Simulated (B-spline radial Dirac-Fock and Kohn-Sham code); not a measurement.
Binding energies of Cf³⁰⁺ at several levels of theory

System: the Cf³⁰⁺ ion, 1s2 2s2 2p6 3s2 3p6 3d10 4s2 4p6 4d10 4f14 5s2 5p6.

The density-functional columns are spherical, spin-unpolarised Dirac-Kohn-Sham results without Breit or QED terms: −ε is minus the orbital energy of the initial state and ΔSCF the difference of two total energies. The reference in the last column comes from Dirac-Fock energy differences between relaxed states, corrected for Breit and QED terms. All numbers are from a radial B-spline solver, in eV; a selection of levels is shown. The Kohn-Sham columns are given as differences from the reference. For the 1s level of heavy atoms much of the gap between ΔSCF and the reference is the Breit and QED part, -922.4 eV here; for other levels the error of the functional can be larger.

```csv
level,LDA −ε − DF,LDA ΔSCF − DF,Dirac-Fock
K,+52.1,+926.4,135829.4
L1,-199.7,-16.9,26912.3
L2,-113.4,+124.1,26001.6
L3,-171.4,+8.4,20798.3
M1,-138.2,-72.8,7645.5
M2,-110.2,-39.9,7232.8
M3,-113.6,-52.9,6000.9
M4,-87.1,-16.1,5364.1
M5,-91.0,-23.0,5126.4
N1,-85.4,-50.4,2668.4
N2,-73.1,-37.8,2477.5
N3,-71.9,-39.7,2138.3
N4,-54.5,-21.8,1836.8
N5,-54.4,-22.5,1775.3
N6,-34.1,-0.5,1381.4
N7,-34.7,-1.5,1364.7
O1,-26.0,-5.6,1195.7
O2,-14.5,+5.6,1106.9
O3,-15.4,+2.9,1003.5
```

For the outermost level NIST gives 1010 ± 50 eV (theoretical); the differences from it are LDA −ε -21.97, LDA ΔSCF -3.67, Dirac-Fock -6.54 eV.

Values without a named source are computed, but for edge energies of neutral atoms, which are taken from tables.
